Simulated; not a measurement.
Values are calculated unless marked as measured or tabulated.
The protactinium ion Pa59+, configuration [Ar] 3d10 4s2 4p2.

Code: a radial shooting solver on a logarithmic mesh with Libxc functionals. Model: Dirac Kohn-Sham, PBE, spin-unpolarised, spherical densities, finite nucleus; open shells fill j = l - 1/2 first; Fermi nuclear charge, rms radius 5.6995 fm.

Energy parts (Ry):
part                        energy
total                  -48839.4117
kinetic                 60551.2276
electron-nucleus      -116904.7309
Hartree                  8175.6946
exchange-correlation     -661.6030

Orbitals (lengths in bohr, moments of r in powers of bohr):
orbital	occ.	eigenvalue (Ry)	<r>	<r^2>	small-component weight
1s1/2	2	-8536.460	0.01388	0.0002703	1.24e-01
2s1/2	2	-1794.570	0.05740	0.003973	2.93e-02
2p1/2	2	-1741.589	0.04652	0.002740	2.94e-02
2p3/2	4	-1474.135	0.05655	0.003895	2.50e-02
3s1/2	2	-629.4179	0.1471	0.02490	1.04e-02
3p1/2	2	-605.8359	0.1380	0.02229	1.03e-02
3p3/2	4	-541.8381	0.1549	0.02783	9.09e-03
3d3/2	4	-505.1781	0.1333	0.02072	8.92e-03
3d5/2	6	-491.8893	0.1383	0.02218	8.61e-03
4s1/2	2	-308.2793	0.2917	0.09601	4.75e-03
4p1/2	2	-297.8614	0.2861	0.09313	4.68e-03
4p3/2	0	-275.6849	0.3100	0.1090	4.29e-03

The highest occupied level is 4p1/2 at -4052.6 eV. For comparison, the ionisation energy in NIST's Atomic Spectra Database is 4077 eV (theoretical). In exact Kohn-Sham theory the highest level is minus the ionisation energy, but local and semilocal functionals leave it too shallow, through self-interaction and a potential that decays too fast; potentials with the right tail come closer.

Beside tabulated values, note that spin-unpolarised runs miss the spin-polarisation part of the exchange energy of open shells.

Run time: the run behind this took 0.09 s of wall time on one thread (processor not recorded).
